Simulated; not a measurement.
Gas-phase electronic energies from the program, PBE0-D4/def2-TZVP geometries. CCSD(T)/CBS adds triple-zeta CCSD(T) − MP2 to the extrapolated MP2 energy (def2 sets, frozen cores). Functionals use def2-TZVPP. B3LYP here is the variant with VWN-RPA as its local correlation; programs differ in this. Each species was taken in one conformer, which may not be the lowest.

Consider the ligand exchange at the Si–C bond: `B/C=C\[SiH](N)F` + `CBO` → `CBO[SiH](N)F` + `BC=C`.

`B/C=C\[SiH](N)F`:

```xyz
13

B    -0.069   -2.344   -0.239
C     1.113   -1.360   -0.216
C     0.938   -0.036   -0.036
Si   -0.707    0.835    0.122
N    -0.369    2.501    0.077
F    -1.388    0.355    1.494
H     0.102   -3.528   -0.226
H    -1.190   -1.923   -0.262
H     2.135   -1.729   -0.301
H     1.826    0.600    0.013
H    -1.688    0.552   -0.944
H     0.396    2.903    0.595
H    -1.101    3.175   -0.077
```

`CBO`:

```xyz
8

C     0.337   -0.127   -0.940
B     0.010    0.166    0.556
O    -1.193   -0.205    1.060
H    -0.474   -0.630   -1.470
H     1.241   -0.742   -1.015
H     0.576    0.805   -1.464
H     0.800    0.716    1.284
H    -1.298    0.018    1.988
```

`CBO[SiH](N)F`:

Cartesian coordinates in Å:
```
C -0.322 1.293 2.152
B -0.519 0.976 0.639
O -0.044 -0.179 0.107
Si -0.131 -0.822 -1.397
N 1.349 -1.584 -1.676
F -1.382 -1.813 -1.378
H -1.297 1.446 2.629
H 0.219 0.518 2.697
H 0.207 2.246 2.271
H -1.093 1.748 -0.091
H -0.422 0.170 -2.447
H 1.588 -1.960 -2.578
H 1.850 -2.038 -0.930
```

`BC=C`:

Z-matrix (Å, degrees):
```
B
C 1 1.534
H 1 1.197 2 122.0
H 1 1.199 2 118.7 3 180.0
C 2 1.339 1 120.5 3 180.0
H 2 1.089 1 121.7 3 -0.0
H 5 1.086 2 120.6 1 0.0
H 5 1.087 2 123.0 1 -180.0
```

```
             level  ΔE (kcal/mol)  difference from CCSD(T)/CBS
          B3LYP-D4          -27.2                          0.1
           ωB97X-V          -26.9                          0.4
            r2SCAN          -27.0                          0.3
     HF/def2-TZVPP          -33.4                         -6.1
    MP2/def2-TZVPP          -27.4                         -0.1
SCS-MP2/def2-TZVPP          -28.1                         -0.8
CCSD(T)/def2-TZVPP          -27.2                          0.1
SCS-MP2/def2-QZVPP          -28.3                         -1.0
      HF/CBS(def2)          -33.9                         -6.6
    CCSD/CBS(def2)          -28.2                         -0.9
       CCSD(T)/CBS          -27.3                            0
```

Largest T1 diagnostic among the species: 0.012.

From PBE to PBE0 (25 % exact exchange), in def2-TZVPP and without D4, ΔE moves by −1.8 kcal/mol. In def2-TZVPP, CCSD(T) changes the Hartree–Fock value by +6.2 kcal/mol (the triples alone add +0.9 kcal/mol) and MP2 changes it by +6.0 kcal/mol.

CCSD(T)/CBS has its own doubt, a few kJ/mol and more with outer-core shells, so smaller differences from it don't rank the levels.

Wall-clock times of runs on species here (8 to 13 atoms): PBE0-D4/def2-TZVPP single point (4 runs), 1.2 to 3.8 s each on 2 to 4 threads, plus one NVIDIA H100 GPU for one of the runs; B3LYP-D4/def2-TZVPP single point (4 runs), 1.6 to 6.5 s each on 2 to 4 threads, plus one NVIDIA H100 GPU for one of the runs; wB97X-V/def2-TZVPP single point (4 runs), 2.2 to 10 s each on 2 to 4 threads, plus one NVIDIA H100 GPU for one of the runs; CCSD(T)/def2-TZVPP single point (4 runs), 4.2 s to 15 min each on 2 to 4 threads, plus one NVIDIA H100 GPU for one of the runs; PBE0-D4/def2-TZVP relaxation (4 runs), 9 to 46 s each on 2 to 4 threads, plus one NVIDIA H100 GPU for one of the runs; PBE0-D4/def2-TZVP vibrational analysis (2 runs), 39 to 58 s each on 2 threads. They ran on AMD EPYC 7R13 or Arm Neoverse V1 (where recorded). Some hosts and some GPUs were shared, so the times are rough. The program was a development build.
